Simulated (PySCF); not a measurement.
Molecule: `CC(C)(C)S(=O)(=O)O`, C4H10O3S.

Cartesian coordinates in Å; atom numbers follow the order of the lines, from 1:
```xyz
18

C    -0.0287    0.4873    1.2056
C    -0.2842    0.1648   -0.2602
C    -1.6274   -0.5353   -0.4589
C    -0.1480    1.3882   -1.1574
S     0.9589   -1.0568   -0.7914
O     0.9965   -2.1606    0.1599
O     0.8087   -1.2901   -2.2125
O     2.3531   -0.2315   -0.5859
H    -0.7951    1.1949    1.5565
H    -0.0806   -0.4187    1.8255
H     0.9552    0.9583    1.3443
H    -2.4347    0.1472   -0.1534
H    -1.7784   -0.8058   -1.5134
H    -1.6932   -1.4480    0.1507
H    -0.9182    2.1234   -0.8786
H     0.8389    1.8587   -1.0440
H    -0.2867    1.1184   -2.2135
H     2.8186   -0.6640    0.1463
```

Geometry PBE0-D3(BJ)/def2-SVP throughout; GIAO in PySCF 2.14.0 with density-fitted response routines, gas phase, one conformer, non-relativistic; equivalent atoms averaged; functional PBE0.

Question: How do the shifts δ (against TMS, CS2, H2O at the same level) depend on the basis set? (ppm; last column core-seconds on shared hosts with different chips, so compare them loosely)

Answer: 
| basis set | functions | C2 | C1/C3/C4 | S5 | O6/O7 | O8 | H9/H10/H11/H12/H13/H14/H15/H16/H17 | H18 | core-s |
| --- | --- | --- | --- | --- | --- | --- | --- | --- | --- |
| STO-3G | 54 | 44.5 | 23.9 | -1.3 | 128.8 | 85.1 | 1.12 | -0.08 | 5.3 |
| pcSseg-0 | 96 | 72.1 | 26.7 | 378.5 | 224.2 | 178.6 | 1.74 | 2.19 | 9.2 |
| 6-31G | 96 | 69.0 | 24.2 | 316.2 | 187.4 | 169.2 | 1.58 | 2.57 | 11 |
| 6-31G* | 136 | 59.6 | 23.3 | 332.3 | 183.5 | 166.1 | 1.34 | 3.75 | 16 |
| cc-pVDZ | 166 | 65.8 | 24.4 | 321.3 | 206.7 | 181.4 | 1.29 | 3.22 | 21 |
| def2-SVP | 166 | 62.8 | 23.6 | 347.8 | 208.2 | 180.1 | 1.28 | 3.40 | 19 |
| pcSseg-1 | 193 | 65.3 | 24.7 | 352.8 | 221.8 | 194.5 | 1.39 | 4.00 | 26 |
| aug-cc-pVDZ | 278 | 67.3 | 23.1 | 328.0 | 198.8 | 180.0 | 1.48 | 3.82 | 46 |
| 6-311+G(2d,p) | 284 | 66.5 | 24.0 | 379.6 | 218.5 | 191.0 | 1.41 | 4.01 | 48 |
| def2-TZVP | 314 | 65.7 | 24.6 | 395.3 | 222.6 | 196.2 | 1.41 | 4.06 | 56 |

Question: Which nucleus moves most, in ppm?

Answer: S5 (sulfonyl sulfur): from -1.3 ppm with STO-3G to 395.3 ppm with def2-TZVP. The smallest spread is 0.63 ppm, at H9/H10/H11/H12/H13/H14/H15/H16/H17. Proton shifts span only some 12 ppm, so a few tenths of a ppm matter as much there as several ppm in carbon.

Question: Taking the largest basis, def2-TZVP (314 functions), as the yardstick, rank the others by their worst heavy-atom deviation.

Answer: 6-311+G(2d,p) 15.7 ppm (284 functions), pcSseg-0 17.6 ppm (96 functions), pcSseg-1 42.5 ppm (193 functions), def2-SVP 47.5 ppm (166 functions), 6-31G* 63.0 ppm (136 functions), aug-cc-pVDZ 67.2 ppm (278 functions), cc-pVDZ 73.9 ppm (166 functions), 6-31G 79.1 ppm (96 functions), STO-3G 396.6 ppm (54 functions).

A small basis that lands close on one nucleus may do so by chance; judge by the trend and by all nuclei.
